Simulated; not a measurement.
In(CNMe)H3 (C2H6InN). The state is a singlet with charge 0. Geometry PBE-D4/def2-SVP, basis def2-TZVP.

```xyz
10

C     0.0481   -0.1768   -0.1605
C    -0.4745    1.7010    1.5430
In    0.5355   -1.9192   -1.7410
N    -0.1892    0.6762    0.6134
H    -1.5410    1.9923    1.4682
H     0.1574    2.5870    1.3340
H    -0.2686    1.3452    2.5721
H     2.2272   -2.1068   -1.3240
H     0.1213   -1.0124   -3.1821
H    -0.6162   -3.0866   -1.1231
```

```csv
run,HOMO (eV),LUMO (eV)
A,-7.15,-0.82
B,-9.35,1.30
C,-6.00,-1.86
D,-8.26,0.31
E,-6.28,-1.65
```

In the def2 sets In takes a core potential; there is no spin–orbit coupling. Another isomer (singlet) lies 0.89 eV lower at PBE0-D4/def2-TZVP; other spin states weren't run for this one.

The runs used BHLYP, PBE, PBE0, r2SCAN, ωB97M-V. Estimate which is which.

A PBE0 (25 % exact exchange); B ωB97M-V (range-separated); C PBE (0 % exact exchange); D BHLYP (50 % exact exchange); E r2SCAN (0 % exact exchange). Exact exchange lowers occupied and raises empty levels; among semilocal functionals meta-GGAs tend to open the gap a little, and such runs are hard to tell apart. The gap grows from 4.14 eV (PBE) to 10.65 eV (ωB97M-V).

Time and hardware: 5 timed runs behind this (inputs of 10 atoms) took 3.1 to 12 s of wall time each (median 3.6 s), on 2 threads of Arm Neoverse V1. Of these: PBE-D4/def2-TZVP single point, 3.1 s; PBE0-D4/def2-TZVP single point, 3.3 s; wB97M-V/def2-TZVP single point, 12 s. Each time covers all that its run computed. The hosts were shared, and the program was a development build.
